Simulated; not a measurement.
Geometry (Å), basis def2-TZVP:
```xyz
2

Hg     0.00000     0.00000    -0.73352
Br     0.00000     0.00000     1.67663
```

Output of a run of the program:

```
WARN dft: RAYON_NUM_THREADS=1 ignored (pool sized by the plan → 1); use --threads N
Functional definition: PBE
integrals: 0.03 GiB planned
766 factors; their error is unknown
mean field: 0.21 GiB planned
mean field evaluation 1: about -74194.2197 eV, gradient 5.8e1 eV
mean field evaluation 2: about -74042.7787 eV, gradient 1.9e2 eV
mean field evaluation 4: about -74204.5464 eV, gradient 1.0e1 eV
mean field evaluation 8: about -74204.8376 eV, gradient 5.0e-2 eV
mean field evaluation 16: about -74204.8085 eV, gradient 9.0e-6 eV
mean field -74204.80854607 eV, -2726.9764162425 hartree, gradient 8.0e-6 eV, S^2 0.000000; 3 other end points of the search recorded, 0 dependent functions left out
the calculation of the forces begins
reference -74204.80858175 eV, -2726.9764175535 hartree; 27, 27 occupied and 64, 64 virtual orbitals, 766 factors
relax step   1: F+E_penalty+E_count = -74204.80854607 eV  Δ(F+E_penalty+E_count) = +0.000e0 eV  max|allowed force component| = 1.410e-1 eV/Å  Δτ_max = 0.0000 Å  (81 SCF iters, accepted)
these checks for a lower state are left out or cut short: starts, cluster_reference, orbital_swaps, neighbouring_geometries, increment
integrals: 0.03 GiB planned
766 factors; their error is unknown
mean field: 0.21 GiB planned
mean field evaluation 32: about -74204.8377 eV, gradient 1.4e0 eV
mean field -74204.80934038 eV, -2726.9764454326 hartree, gradient 2.3e-5 eV, S^2 0.000000; 0 other end points of the search recorded, 0 dependent functions left out
the calculation of the forces begins
reference -74204.80937603 eV, -2726.9764467429 hartree; 27, 27 occupied and 64, 64 virtual orbitals, 766 factors
relax step   2: F+E_penalty+E_count = -74204.80934038 eV  Δ(F+E_penalty+E_count) = -7.943e-4 eV  max|allowed force component| = 4.457e-2 eV/Å  Δτ_max = 0.0080 Å  (29 SCF iters, accepted)
these checks for a lower state are left out or cut short: starts, cluster_reference, orbital_swaps, neighbouring_geometries, increment
integrals: 0.03 GiB planned
766 factors; their error is unknown
mean field: 0.21 GiB planned
mean field -74204.80942356 eV, -2726.9764484895 hartree, gradient 2.4e-5 eV, S^2 0.000000; 0 other end points of the search recorded, 0 dependent functions left out
the calculation of the forces begins
reference -74204.80945922 eV, -2726.9764498000 hartree; 27, 27 occupied and 64, 64 virtual orbitals, 766 factors
relax step   3: F+E_penalty+E_count = -74204.80942356 eV  Δ(F+E_penalty+E_count) = -8.318e-5 eV  max|allowed force component| = 9.535e-5 eV/Å  Δτ_max = 0.0019 Å  (32 SCF iters, accepted)
integrals: 0.03 GiB planned
766 factors; their error is unknown
mean field: 0.21 GiB planned
mean field evaluation 64: about -74204.8094 eV, gradient 7.7e-6 eV
mean field -74204.80942356 eV, -2726.9764484895 hartree, gradient 2.4e-5 eV, S^2 0.000000; 4 other end points of the search recorded, 0 dependent functions left out
the calculation of the forces begins
reference -74204.80945922 eV, -2726.9764498000 hartree; 27, 27 occupied and 64, 64 virtual orbitals, 766 factors
Total energy: -74204.80945922 eV, -2726.9764498000 hartree
Atom 0 at    -0.000000     0.000000    -0.727360 Å, force    -0.000000    -0.000000    -0.000095 eV/Å
Atom 1 at     0.000000    -0.000000     1.670463 Å, force     0.000000     0.000000     0.000095 eV/Å
Dipole moment:    -0.000000    -0.000000    -0.484759 e Å
```

Task: Write an input that produces this run.

Result: This is not unique; one that fits is 
Input:
```yaml
crystal:
  periodic: [false, false, false]
  atoms:
    - {symbol: Hg, position_ang: [-0.00000000, -0.00000000, -0.73352435]}
    - {symbol: Br, position_ang: [0.00000000, 0.00000000, 1.67662709]}
basis:
  gaussian:
    orbitals: def2-TZVP
hamiltonian:
  xc: {name: PBE}
total_charge: 1
relax: {f_tol: 0.003, max_steps: 100}
```
